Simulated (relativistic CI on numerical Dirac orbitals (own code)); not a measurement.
# Energy levels of At LXXX

Method of calculation: Dirac-Coulomb-Breit CI, orbitals from a KLI potential per configuration, model QED (radiative potential, 1s self-energy scaled to tabulated hydrogen-like ionisation energies), unscaled Slater integrals (own radial code, finite nucleus).

Configurations in the expansion (outside the closed core 1s2): 2s2 2p2, 2s 2p3, 2p4, 2s2 2p 3s, 2p3 3s, 2s2 2p 3p, 2p3 3p, 2p3 3d, 2s2 2p 3d, 2s 2p2 3s, 2s 2p2 3p, 2s 2p2 3d, 2s2 2p 4s, 2s2 2p 4p, 2s2 2p 4d, 2s2 2p 4f. Levels of other configurations are missing.

| No. | Configuration | Term | J | E (eV) | % | Landé g |
| --- | --- | --- | --- | --- | --- | --- |
| 41 | 2s2 2p 3s | 3P° | 2 | 17309.5 | 99 | 1.457 |
| 42 | 2s2 2p 3s | 1P° | 1 | 17320.7 | 66 | 1.111 |
| 43 | 2s2 2p 3p | 3P | 1 | 17445.0 | 49 | 1.441 |
| 44 | 2s2 2p 3p | 3D | 2 | 17446.2 | 48 | 1.129 |
| 45 | 2s 2p2(3P)<4P> 3s | 5P | 2 | 17564.4 | 83 | 1.705 |
| 46 | 2s 2p2(3P)<4P> 3s | 3P | 1 | 17600.2 | 64 | 1.526 |
| 47 | 2s 2p2(1D)<2D> 3s | 3D | 3 | 17606.4 | 64 | 1.399 |
| 48 | 2s 2p2(3P)<4P> 3s | 3P | 2 | 17640.1 | 37 | 1.188 |
| 49 | 2s 2p2(3P)<4P> 3p | 5P° | 1 | 17680.7 | 39 | 1.839 |
| 50 | 2s 2p2(3P)<4P> 3p | 5D° | 2 | 17692.3 | 45 | 1.308 |
| 51 | 2s 2p2(3P)<2P> 3s | 3P | 0 | 17709.4 | 100 |  |
| 52 | 2s 2p2(1D)<2D> 3s | 3D | 1 | 17710.0 | 47 | 0.820 |
| 53 | 2s 2p2(3P)<2P> 3s | 3P | 1 | 17719.6 | 74 | 1.494 |
| 54 | 2s 2p2(1D)<2D> 3s | 1D | 2 | 17722.1 | 40 | 1.182 |
| 55 | 2s 2p2(3P)<4P> 3p | 3D° | 3 | 17724.4 | 32 | 1.179 |
| 56 | 2s 2p2(1D)<2D> 3p | 3P° | 2 | 17778.6 | 44 | 1.433 |
| 57 | 2s 2p2(3P)<2P> 3p | 3P° | 0 | 17815.7 | 50 |  |
| 58 | 2s 2p2(3P)<2P> 3p | 3D° | 1 | 17816.3 | 59 | 0.883 |
| 59 | 2s 2p2(1D)<2D> 3p | 3F° | 2 | 17818.6 | 44 | 0.897 |
| 60 | 2s 2p2(3P)<2P> 3p | 1P° | 1 | 17883.4 | 29 | 1.116 |
| 61 | 2p3(2P°) 3s | 3P° | 2 | 18084.4 | 48 | 1.463 |
| 62 | 2p3(2P°) 3s | 1P° | 1 | 18096.6 | 32 | 1.121 |
| 63 | 2p3(2P°) 3p | 3P | 1 | 18194.3 | 32 | 1.451 |
| 64 | 2p3(2P°) 3p | 3D | 2 | 18194.8 | 25 | 1.132 |
| 65 | 2s2 2p 3p | 3D | 3 | 18232.0 | 99 | 1.299 |
| 66 | 2s2 2p 3p | 1P | 1 | 18233.0 | 54 | 1.306 |
| 67 | 2s2 2p 3p | 3P | 2 | 18270.2 | 65 | 1.295 |
| 68 | 2s2 2p 3p | 1S | 0 | 18303.8 | 66 |  |
| 69 | 2s2 2p 3d | 3D° | 2 | 18338.2 | 51 | 1.019 |
| 70 | 2s2 2p 3d | 3F° | 3 | 18347.6 | 53 | 1.044 |
| 71 | 2s2 2p 3d | 3P° | 1 | 18352.8 | 55 | 1.048 |
| 72 | 2s2 2p 3d | 3P° | 0 | 18359.8 | 99 |  |
| 73 | 2s 2p2(3P)<4P> 3p | 5D° | 3 | 18489.0 | 50 | 1.470 |
| 74 | 2s 2p2 3p | 3P° | 1 | 18502.2 | 28 | 1.550 |
| 75 | 2s2 2p 3d | 3F° | 4 | 18516.6 | 59 | 1.250 |
| 76 | 2s 2p2(3P)<4P> 3p | 3D° | 2 | 18519.7 | 43 | 1.375 |
| 77 | 2s 2p2(3P)<4P> 3p | 3P° | 0 | 18539.6 | 78 |  |
| 78 | 2s2 2p 3d | 3P° | 2 | 18540.9 | 35 | 1.255 |
| 79 | 2s2 2p 3d | 3F° | 4 | 18541.0 | 40 | 1.265 |
| 80 | 2s 2p2(1D)<2D> 3p | 3P° | 2 | 18551.8 | 44 | 1.332 |
| 81 | 2s2 2p 3d | 3D° | 3 | 18555.1 | 46 | 1.229 |
| 82 | 2s 2p2(1D)<2D> 3p | 1P° | 1 | 18568.1 | 39 | 1.080 |
| 83 | 2s 2p2(1D)<2D> 3p | 3D° | 3 | 18569.9 | 36 | 1.225 |
| 84 | 2s2 2p 3d | 1P° | 1 | 18577.0 | 55 | 1.106 |
| 85 | 2s 2p2(3P)<4P> 3d | 5F | 2 | 18586.6 | 44 | 1.133 |
| 86 | 2s 2p2(3P)<4P> 3d | 5D | 1 | 18591.3 | 47 | 1.136 |
| 87 | 2s 2p2(3P)<4P> 3d | 5D | 0 | 18594.9 | 82 |  |
| 88 | 2s 2p2(3P)<4P> 3d | 5F | 3 | 18597.9 | 46 | 1.132 |
| 89 | 2s 2p2(1D)<2D> 3d | 3G | 4 | 18633.0 | 34 | 1.108 |
| 90 | 2s 2p2(3P)<2P> 3p | 3D° | 2 | 18633.7 | 37 | 1.339 |
| 91 | 2s 2p2(3P)<2P> 3p | 3D° | 3 | 18636.7 | 47 | 1.158 |
| 92 | 2s 2p2(3P)<4P> 3d | 3D | 3 | 18642.2 | 33 | 1.215 |
| 93 | 2s 2p2(1D)<2D> 3d | 3D | 2 | 18651.1 | 35 | 1.286 |
| 94 | 2s 2p2(1D)<2D> 3p | 3P° | 0 | 18654.1 | 79 |  |
| 95 | 2s 2p2(3P)<2P> 3p | 1D° | 2 | 18657.6 | 43 | 1.082 |
| 96 | 2s 2p2(3P)<2P> 3p | 3S° | 1 | 18659.3 | 33 | 1.368 |
| 97 | 2s 2p2(1D)<2D> 3d | 3P | 1 | 18662.7 | 34 | 1.708 |
| 98 | 2s 2p2(1D)<2D> 3p | 3P° | 1 | 18667.8 | 49 | 1.170 |
| 99 | 2s 2p2(3P)<2P> 3d | 3F | 2 | 18718.6 | 69 | 0.831 |
| 100 | 2s 2p2(1D)<2D> 3d | 3G | 3 | 18722.9 | 48 | 0.876 |
| 101 | 2s 2p2(3P)<2P> 3d | 3D | 1 | 18728.6 | 37 | 0.672 |
| 102 | 2s 2p2(1D)<2D> 3d | 3D | 1 | 18749.9 | 51 | 0.893 |
| 103 | 2s 2p2(1D)<2D> 3d | 3F | 2 | 18750.4 | 31 | 0.969 |
| 104 | 2s 2p2(1D)<2D> 3d | 3P | 0 | 18762.1 | 79 |  |
| 105 | 2s 2p2(3P)<4P> 3d | 5D | 4 | 18777.1 | 44 | 1.357 |
| 106 | 2s 2p2(3P)<4P> 3d | 3P | 2 | 18808.8 | 29 | 1.307 |
| 107 | 2s 2p2(3P)<4P> 3d | 3F | 3 | 18812.8 | 40 | 1.295 |
| 108 | 2s 2p2(1D)<2D> 3d | 3G | 5 | 18820.1 | 64 | 1.233 |
| 109 | 2s 2p2(3P)<4P> 3d | 3D | 1 | 18835.8 | 48 | 1.029 |
| 110 | 2s 2p2(1D)<2D> 3d | 3D | 3 | 18849.9 | 58 | 1.238 |

Energies count from the lowest computed level; ° marks odd parity. Percentages are summed over parent terms; the parents shown are those of the largest component, closed shells are left out there, and <> holds an intermediate term.

The mean weight of the leading LS term, summed over parents, in these 70 levels is 51 %, and that of the leading jj configuration (from the same eigenvectors) 96 %, so jj coupling describes them better and the LS labels are nominal.

At this charge energies of transitions that change n are usually good to better than 1 %, and those within a shell (Δn = 0) to a few per cent.

LS names give the leading component of a level, which can be under half, so a name can repeat, a term be missing and a line seem to break the LS rules.

The run behind this took 1.1 s on one thread (processor not recorded).
